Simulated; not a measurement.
Isolated molecules relaxed with PBE0-D4/def2-TZVP; ΔE leaves out vibrations. CCSD(T)/CBS adds triple-zeta CCSD(T) − MP2 to the extrapolated MP2 energy (def2 sets, frozen cores). One conformer a species, not always the lowest.

Reaction (redistribution): `O[SiH](Cl)CCl` + `O[SiH](F)[SiH2][SiH3]` → `O[Si@H](Cl)[Si@@H](O)F` + `[SiH3][SiH2]CCl`

```json
{"level": "MP2/def2-TZVPP", "ΔE (eV)": "0.29"}
{"level": "SCS-MP2/def2-QZVPP", "ΔE (eV)": "0.26"}
{"level": "HF/CBS(def2)", "ΔE (eV)": "0.26"}
{"level": "CCSD/CBS(def2)", "ΔE (eV)": "0.28"}
```

What does CCSD(T)/CBS give? (Best estimate.)

The calculation gave: +0.28 eV. The listed levels differ from it by 0.01, -0.02, -0.02, 0.00 eV.

Largest T1 diagnostic among the species: 0.013.

CCSD(T)/CBS has its own doubt, a few kJ/mol and more with outer-core shells, so smaller differences from it don't rank the levels.

Wall-clock times of runs on species here: PBE0-D4/def2-TZVP vibrational analysis (2 runs), 2.5 to 3.6 min each. They ran on 4 threads of Arm Neoverse V1 or Intel Xeon Platinum 8375C. Shared hosts; development build.
